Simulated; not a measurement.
Correlation energies from several functionals, in hartree. Species: Al3+ [Ne]; Pd [Kr] 4d10; Fe3+ [Ar] 3d5; Pa76+ [Ne] 3s2 3p3; Kr [Kr]. Calculated with a radial shooting solver on a logarithmic mesh with Libxc functionals: non-relativistic Kohn-Sham, exchange-only B88, spin-polarised, spherical densities, point nucleus. Every spin shell is full or empty, so the densities are truly spherical. Functionals are evaluated on that one density, not self-consistently.

PW92: Al3+ -0.84868; Pd -4.3387; Fe3+ -2.0222; Pa76+ -2.0342; Kr -3.2670
PZ: Al3+ -0.84581; Pd -4.3366; Fe3+ -2.0102; Pa76+ -2.0298; Kr -3.2652
Wigner: Al3+ -0.53208; Pd -2.4550; Fe3+ -1.1356; Pa76+ -0.76159; Kr -1.9078
PBEsol: Al3+ -0.45059; Pd -2.7315; Fe3+ -1.1800; Pa76+ -0.80247; Kr -2.0118
P86: Al3+ -0.43113; Pd -2.7320; Fe3+ -1.1607; Pa76+ -1.2720; Kr -2.0040
AM05: Al3+ -0.76572; Pd -4.0346; Fe3+ -1.8573; Pa76+ -1.8537; Kr -3.0188
OP (B88): Al3+ -0.42404; Pd -2.2447; Fe3+ -1.0189; Pa76+ -0.74762; Kr -1.6878
TPSS: Al3+ -0.38564; Pd -2.4124; Fe3+ -1.0292; Pa76+ -0.67343; Kr -1.7651
revTPSS: Al3+ -0.39482; Pd -2.4433; Fe3+ -1.0460; Pa76+ -0.68032; Kr -1.7924
B95: Al3+ -0.45296; Pd -2.9191; Fe3+ -1.2254; Pa76+ -1.1664; Kr -2.1098
Tao-Mo: Al3+ -0.34608; Pd -2.3257; Fe3+ -0.96806; Pa76+ -0.62464; Kr -1.6828

Timing: 5 timed runs behind this needed 0.15 to 0.31 s of wall time each (median 0.22 s), on one thread (processor not recorded).
